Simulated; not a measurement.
`[F][SnH]([Cl])[O][SiH3]` + HBr → `[F][SnH]([Cl])[Br]` + silanol at 400 K and 1 bar (ligand exchange at the Sn–O bond).

Computed with an electronic-structure code on PBE0-D4/def2-TZVP structures; ΔE is electronic, products minus reactants. CCSD(T)/CBS is the MP2 limit (def2-TZVPP, def2-QZVPP) plus CCSD(T) − MP2 in def2-TZVPP, frozen cores. def2 core potentials past Kr. For Br, Sn outer-core shells are correlated without core-valence functions, which leaves a few kJ/mol of doubt a bond. Scalar relativity is left out up to krypton. Each species was taken in one conformer, which may not be the lowest.

```
                  species  CCSD(T)/CBS energy (Eh)  H − E (kJ/mol)  S (J/(mol·K))
`[F][SnH]([Cl])[O][SiH3]`              -1140.38645           141.8          452.7
                      HBr              -2573.91920            27.6          207.2
     `[F][SnH]([Cl])[Br]`              -3347.63611            56.2          381.0
                `O[SiH3]`               -366.69042           120.0          276.4
```

H − E and S are ideal-gas, rigid-rotor, harmonic terms from PBE0-D4/def2-TZVP, for one conformer and one mirror image of each species. 1 Eh = 2625.50 kJ/mol, R = 8.31446 J/(mol·K).

By hand: ΔE, ΔH, ΔS and ΔG.

ΔE = (-3347.63611) + (-366.69042) − (-1140.38645) − (-2573.91920) = -0.02088 Eh = -54.8 kJ/mol. Δ(H − E) = 56.2 + 120.0 − 141.8 − 27.6 = 6.8, so ΔH = -48.0 kJ/mol. ΔS = 381.0 + 276.4 − 452.7 − 207.2 = -2.5 J/(mol·K). ΔG = -48.0 − 400 × (-2.5)/1000 = -47.0 kJ/mol.

By hand: the equilibrium constant, and the temperature at which ΔG would vanish if ΔH and ΔS stayed fixed.

log₁₀ K = −ΔG/(RT ln 10) = 6.1. ΔG = 0 at ΔH/ΔS = 19200 K, far beyond where these terms or the molecules hold.

The number of gas molecules stays the same, so ΔS is small and ΔH decides. A doubt of 5 kJ/mol in ΔE shifts log₁₀ K by 0.7 here. Other conformers and mirror images would add mixing entropy, several J/(mol·K) or more a flexible species. Modes under 60 cm⁻¹, often nearly free rotors, make the harmonic entropy too high. These are equilibria of isolated gas molecules and say nothing of rates. Largest T1 diagnostic: 0.013 (customary marks: 0.02 for closed shells, 0.045 for open ones).

Wall-clock times of runs on species here (2 to 9 atoms): PBE0-D4/def2-TZVPP single point (4 runs), 0.5 to 4.2 s each on 2 to 4 threads; CCSD(T)/def2-QZVPP single point, 6.5 s on 2 threads; MP2/def2-QZVPP single point (3 runs), 4.3 to 18 s each on 2 to 4 threads; PBE0-D4/def2-TZVP relaxation (4 runs), 2.5 to 56 s each on 2 to 4 threads; PBE0-D4/def2-TZVP vibrational analysis (4 runs), 3.5 s to 2 min each on 2 to 4 threads; CCSD(T)/def2-TZVPP single point (4 runs), 0.89 s to 2.4 min each on 2 to 4 threads. They ran on various AMD EPYC and Arm Neoverse processors (where recorded). Some hosts were shared with other jobs. The program was a development build.
